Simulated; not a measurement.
Reactions of `NB[SiH2]O`.

Computed with an electronic-structure code on PBE0-D4/def2-TZVP structures; ΔE is electronic, products minus reactants. CBS: MP2 limit from def2 TZ/QZ plus the TZ coupled-cluster correction, frozen cores. This one scheme is used for every species. Functionals use def2-TZVPP. B3LYP here is the variant with VWN-RPA as its local correlation; programs differ in this. For Br, Ge, Se outer-core shells are correlated without core-valence functions, which leaves a few kJ/mol of doubt a bond. Scalar relativity is left out up to krypton. Each species was taken in one conformer, which may not be the lowest.

| reaction | PBE-D4 (kJ/mol) | B3LYP-D4 (kJ/mol) | CCSD(T)/CBS(def2) (kJ/mol) |
| --- | --- | --- | --- |
| `NB[SiH2]O` + HBr → `NBBr` + silanol | -96 | -104 | -108 |
| `NB[SiH2]O` + `[SiH3]OBS` → `NBS` + `O[SiH2]BO[SiH3]` | 20 | 19 | 17 |
| `NB[SiH2]O` + `N[SiH2][SiH2][SeH]` → `O[SiH2][SiH2][SeH]` + `NB[SiH2]N` | 2 | 5 | 5 |
| `NB[SiH2]O` + `C[O][GeH2][SeH]` → `NB[SiH2][SeH]` + `C[O][GeH2][OH]` | 43 | 49 | 44 |
| `NB[SiH2]O` + `O[SiH2]F` → `NBO[SiH2]F` + silanol | -126 | -144 | -141 |
| `NB[SiH2]O` + `FB1CC1Cl` → `NB[SiH2]Cl` + `OC1CB1F` | 7 | 12 | 14 |
| `NB[SiH2]O` + `CB[SiH2]Cl` → `NB[SiH2]Cl` + `CB[SiH2]O` | -4 | -4 | -3 |
| `NB[SiH2]O` + `BOC=N` → `N=COBN` + `B[SiH2]O` | 15 | 13 | 13 |
| `NB[SiH2]O` + `BCCBr` → `BC[SiH2]O` + `NBCBr` | -93 | -96 | -97 |
| `NB[SiH2]O` + `C=C[SiH2]N` → `C=C[SiH2]N[SiH2]O` + `BN` | -87 | -103 | -105 |

Largest T1 diagnostic: 0.015, for `BOC=N`.

Wall-clock times of runs on species here (2 to 15 atoms): PBE-D4/def2-TZVPP single point (29 runs), 0.55 to 8 s each on 2 to 4 threads, plus one NVIDIA H100 GPU for one of the runs; CCSD(T)/def2-TZVPP single point (29 runs), 0.89 s to 6.2 min each on 2 to 4 threads, plus one NVIDIA H100 GPU for 2 of the runs. They ran on various AMD EPYC, Arm Neoverse and Intel Xeon processors (where recorded). Some hosts and some GPUs were shared, and the program was a development build.
